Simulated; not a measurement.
Cost and result for the atomization energy of `[CH3][In]([SH])[SH]` (9 atoms, 8 bonds).

Z-matrix (Å, degrees):
```
C
In 1 2.137
H 1 1.089 2 110.1
H 1 1.090 2 109.5 3 -120.4
H 1 1.090 2 109.4 3 120.4
S 2 2.387 1 123.0 3 -0.9
S 2 2.391 1 124.3 3 179.1
H 6 1.343 2 93.9 1 -180.0
H 7 1.344 2 93.9 1 -0.0
```

The species carries charge 0 and has multiplicity 1. Correlated methods include outer-core shells of In, which these sets cover unevenly. In: def2 effective core potential. Geometry: relaxed with PBE0-D4/def2-TZVP. It is one conformer, not always the lowest. Program: an electronic-structure code. All runs use 4 threads of a server CPU on a shared host. Times are those of one run each, without the atoms' runs, and a repeat can differ threefold. Electronic energies, without spin–orbit coupling; frozen cores. CCSD(T)/CBS adds CCSD(T) − MP2 in def2-TZVPP to the MP2 limit, and its time is that of the two runs behind it. T1 = 0.013. With those shells the extrapolation isn't a true limit.

CCSD(T)/CBS is a level of theory with its own doubt, some kJ/mol a heavy atom from the limit and from the frozen cores, so smaller differences don't rank the functionals.

```tsv
level	functions	wall time
LDA (SPW92)/def2-TZVPP	235	1.5 s
revPBE-D4/def2-TZVPP	235	2.8 s
BLYP-D4/def2-TZVPP	235	2.9 s
PBE0-D4/def2-TZVPP	235	3.8 s
CCSD(T)/def2-SVP	101	4.4 s
r2SCANh-D4/def2-TZVPP	235	4.9 s
PBE-QIDH/def2-TZVPP	235	5 s
B2PLYP/def2-TZVPP	235	6.5 s
ωB97X-V/def2-TZVPP	235	8.5 s
B97M-V/def2-TZVPP	235	10 s
MP2/def2-QZVPP	429	20 s
CCSD(T)/def2-TZVPP	235	100 s
CCSD(T)/CBS(def2)	–	2 min
```

What atomization energy does each give, and how far from CCSD(T)/CBS? (Estimate.)

The program gave:
```tsv
level	atomization (kJ/mol)	difference from CCSD(T)/CBS	per bond
LDA (SPW92)/def2-TZVPP	3157.8	371.1	46.4
revPBE-D4/def2-TZVPP	2728.7	-58.0	-7.2
BLYP-D4/def2-TZVPP	2724.3	-62.4	-7.8
PBE0-D4/def2-TZVPP	2769.0	-17.7	-2.2
CCSD(T)/def2-SVP	2579.3	-207.4	-25.9
r2SCANh-D4/def2-TZVPP	2770.9	-15.8	-2.0
PBE-QIDH/def2-TZVPP	2757.0	-29.7	-3.7
B2PLYP/def2-TZVPP	2719.0	-67.7	-8.5
ωB97X-V/def2-TZVPP	2792.8	6.1	0.8
B97M-V/def2-TZVPP	2797.8	11.1	1.4
MP2/def2-QZVPP	2769.8	-16.9	-2.1
CCSD(T)/def2-TZVPP	2707.3	-79.4	-9.9
CCSD(T)/CBS(def2)	2786.7	0.0	0.0
```

From r2SCAN to r2SCAN0 (25 % exact exchange), in def2-TZVPP and without D4, the atomization energy moves by −35.6 kJ/mol: exact exchange takes away binding that semilocal exchange gives to molecules. Leaving LDA and LC-ωPBE aside and taking each functional with its dispersion term where it has one, the values, not all of them listed here, spread over 108.1 kJ/mol, from BHLYP-D4 to PBE-D4. LDA lies +379.0 kJ/mol from PBE without D4, its usual overbinding. In def2-TZVPP, CCSD(T) changes the Hartree–Fock value by +707.1 kJ/mol (the triples alone add +46.3 kJ/mol) and MP2 changes it by +723.1 kJ/mol; breaking electron pairs costs correlation energy, which Hartree–Fock lacks.

Spin–orbit coupling would lower the free In atoms strongly, and the atomization energy with them, by more than many differences here.

Hardware used for the timed runs behind this: 2 to 4 threads of Intel Xeon Platinum 8375C (where recorded). Some machines were shared, and the program was a development build.
